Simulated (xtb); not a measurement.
xtb input (GFN2-xTB):

```bash
xtb mol.xyz --gfn 2 --sp --chrg 1 --uhf 1
```
mol.xyz:
```
15

C     -0.14691225     1.56741891     0.18575105
C     -0.45847107     0.07547141     0.24834238
C     -1.77110868    -0.26198331    -0.43541783
O      0.54512750    -0.70627215    -0.39681411
C      1.76934774    -0.78791294     0.29703787
H      0.78603706     1.80988591     0.69548422
H     -0.94322050     2.14075226     0.66406923
H     -0.06559667     1.88904939    -0.85454629
H     -0.51084391    -0.23386344     1.30337260
H     -1.72800112     0.01854653    -1.48959199
H     -1.96904045    -1.33210914    -0.37333467
H     -2.59774779     0.27537419     0.03202247
H      2.30212851     0.16941842     0.32279990
H      2.38745702    -1.51387904    -0.22963869
H      1.62067361    -1.13096219     1.32959525
```

Output:

```
-----------------------------------------------------------
     |                   =====================                   |
     |                           x T B                           |
     |                   =====================                   |
     |                         S. Grimme                         |
     |          Mulliken Center for Theoretical Chemistry        |
     |                    University of Bonn                     |
      -----------------------------------------------------------

   xtb is free software: you can redistribute it and/or modify it under
   the terms of the GNU Lesser General Public License as published by
   the Free Software Foundation, either version 3 of the License, or
   (at your option) any later version.

   xtb is distributed in the hope that it will be useful,
   but WITHOUT ANY WARRANTY; without even the implied warranty of
   MERCHANTABILITY or FITNESS FOR A PARTICULAR PURPOSE.  See the
   GNU Lesser General Public License for more details.

   Cite this work as:
   * C. Bannwarth, E. Caldeweyher, S. Ehlert, A. Hansen, P. Pracht,
     J. Seibert, S. Spicher, S. Grimme, WIREs Comput. Mol. Sci., 2020, 11,
     e01493. DOI: 10.1002/wcms.1493

   for GFN2-xTB:
   * C. Bannwarth, S. Ehlert and S. Grimme., J. Chem. Theory Comput., 2019,
     15, 1652-1671. DOI: 10.1021/acs.jctc.8b01176
   for GFN1-xTB:
   * S. Grimme, C. Bannwarth, P. Shushkov, J. Chem. Theory Comput., 2017,
     13, 1989-2009. DOI: 10.1021/acs.jctc.7b00118
   for GFN0-xTB:
   * P. Pracht, E. Caldeweyher, S. Ehlert, S. Grimme, ChemRxiv, 2019, preprint.
     DOI: 10.26434/chemrxiv.8326202.v1
   for GFN-FF:
   * S. Spicher and S. Grimme, Angew. Chem. Int. Ed., 2020, 59, 15665-15673.
     DOI: 10.1002/anie.202004239

   for ALPB and GBSA implicit solvation:
   * S. Ehlert, M. Stahn, S. Spicher, S. Grimme, J. Chem. Theory Comput.,
     2021, 17, 4250-4261. DOI: 10.1021/acs.jctc.1c00471

   for ddCOSMO and CPCM-X implicit solvation:
   * M. Stahn, S. Ehlert, S. Grimme, J. Phys. Chem. A,
     2023, XX, XXXX-XXXX. DOI: 10.1021/acs.jpca.3c04382

   for DFT-D4:
   * E. Caldeweyher, C. Bannwarth and S. Grimme, J. Chem. Phys., 2017,
     147, 034112. DOI: 10.1063/1.4993215
   * E. Caldeweyher, S. Ehlert, A. Hansen, H. Neugebauer, S. Spicher,
     C. Bannwarth and S. Grimme, J. Chem. Phys., 2019, 150, 154122.
     DOI: 10.1063/1.5090222
   * E. Caldeweyher, J.-M. Mewes, S. Ehlert and S. Grimme, Phys. Chem. Chem. Phys.
     2020, 22, 8499-8512. DOI: 10.1039/D0CP00502A

   for sTDA-xTB:
   * S. Grimme and C. Bannwarth, J. Chem. Phys., 2016, 145, 054103.
     DOI: 10.1063/1.4959605

   in the mass-spec context:
   * V. Asgeirsson, C. Bauer and S. Grimme, Chem. Sci., 2017, 8, 4879.
[...]
           -------------------------------------------------
          |                Property Printout                |
           -------------------------------------------------

    * Orbital Energies and Occupations

         #    Occupation            Energy/Eh            Energy/eV
      -------------------------------------------------------------
         1        2.0000           -0.9353718             -25.4528
       ...           ...                  ...                  ...
         4        2.0000           -0.8015164             -21.8104
         5        2.0000           -0.7973062             -21.6958
         6        2.0000           -0.7697485             -20.9459
         7        2.0000           -0.7491672             -20.3859
         8        2.0000           -0.7343076             -19.9815
         9        2.0000           -0.7080634             -19.2674
        10        2.0000           -0.6809747             -18.5303
        11        2.0000           -0.6738757             -18.3371
        12        2.0000           -0.6560022             -17.8507
        13        2.0000           -0.6520312             -17.7427
        14        2.0000           -0.6459985             -17.5785
        15        1.9998           -0.6385241             -17.3751
        16        1.0002           -0.6222823             -16.9332 (HOMO)
        17                         -0.2083260              -5.6688 (LUMO)
        18                         -0.1217845              -3.3139
        19                         -0.1069324              -2.9098
        20                         -0.0798217              -2.1721
        21                         -0.0583886              -1.5888
        22                         -0.0422407              -1.1494
        23                         -0.0188507              -0.5130
        24                         -0.0036425              -0.0991
        25                          0.0194709               0.5298
        26                          0.0254481               0.6925
        27                          0.0394518               1.0735
       ...                                ...                  ...
        30                          0.0877537               2.3879
      -------------------------------------------------------------
                  HL-Gap            0.4139563 Eh           11.2643 eV
             Fermi-level           -0.5228536 Eh          -14.2276 eV

     #   Z          covCN         q      C6AA      α(0)
     1   6 C        3.751    -0.116    22.787     6.808
     2   6 C        3.741     0.121    18.672     6.165
     3   6 C        3.753    -0.137    23.201     6.869
     4   8 O        1.700    -0.128    16.235     5.440
     5   6 C        3.641    -0.002    20.983     6.587
     6   1 H        0.924     0.097     1.812     2.105
     7   1 H        0.924     0.112     1.677     2.025
     8   1 H        0.924     0.112     1.683     2.029
     9   1 H        0.923     0.136     1.492     1.910
    10   1 H        0.924     0.137     1.485     1.906
    11   1 H        0.925     0.135     1.499     1.915
    12   1 H        0.924     0.108     1.714     2.047
    13   1 H        0.924     0.157     1.348     1.816
    14   1 H        0.925     0.140     1.464     1.892
    15   1 H        0.923     0.130     1.538     1.939

 Mol. C6AA /au·bohr⁶  :       1223.023321
 Mol. C8AA /au·bohr⁸  :      25857.459039
 Mol. α(0) /au        :         51.453152

Wiberg/Mayer (AO) data.
largest (>0.10) Wiberg bond orders for each atom

 ---------------------------------------------------------------------------
     #   Z sym  total        # sym  WBO       # sym  WBO       # sym  WBO
 ---------------------------------------------------------------------------
     1   6 C    3.927 --     7 H    0.969     8 H    0.965     6 H    0.960
                             2 C    0.875
     2   6 C    3.913 --     4 O    1.047     3 C    1.029     1 C    0.875
                             9 H    0.872
     3   6 C    3.970 --     2 C    1.029    12 H    0.969    10 H    0.917
                            11 H    0.912
     4   8 O    2.398 --     5 C    1.063     2 C    1.047
     5   6 C    3.902 --     4 O    1.063    14 H    0.958    15 H    0.915
                            13 H    0.865
     6   1 H    0.990 --     1 C    0.960
     7   1 H    0.987 --     1 C    0.969
     8   1 H    0.987 --     1 C    0.965
     9   1 H    0.976 --     2 C    0.872
    10   1 H    0.980 --     3 C    0.917
    11   1 H    0.980 --     3 C    0.912
    12   1 H    0.988 --     3 C    0.969
    13   1 H    0.970 --     5 C    0.865
    14   1 H    0.980 --     5 C    0.958
    15   1 H    0.981 --     5 C    0.915
 ---------------------------------------------------------------------------

Topologies differ in total number of bonds
Writing topology from bond orders to xtbtopo.mol

molecular dipole:
                 x           y           z       tot (Debye)
 q only:        0.276       0.135       0.534
   full:        0.357       0.136       0.683       1.989
molecular quadrupole (traceless):
                xx          xy          yy          xz          yz          zz
 q only:        7.462      -2.594      -1.922       3.051      -0.513      -5.540
  q+dip:        5.992      -2.037      -1.757       2.348      -1.253      -4.235
Note: The following floating-point exceptions are signalling: IEEE_UNDERFLOW_FLAG IEEE_DENORMAL
normal termination of xtb
   full:        6.570      -2.088      -1.696       2.625      -1.247      -4.875

           -------------------------------------------------
          | TOTAL ENERGY              -17.210064124058 Eh   |
          | GRADIENT NORM               0.063575931056 Eh/α |
          | HOMO-LUMO GAP              11.264325152567 eV   |
           -------------------------------------------------

------------------------------------------------------------------------
------------------------------------------------------------------------
 total:
 SCF:
```
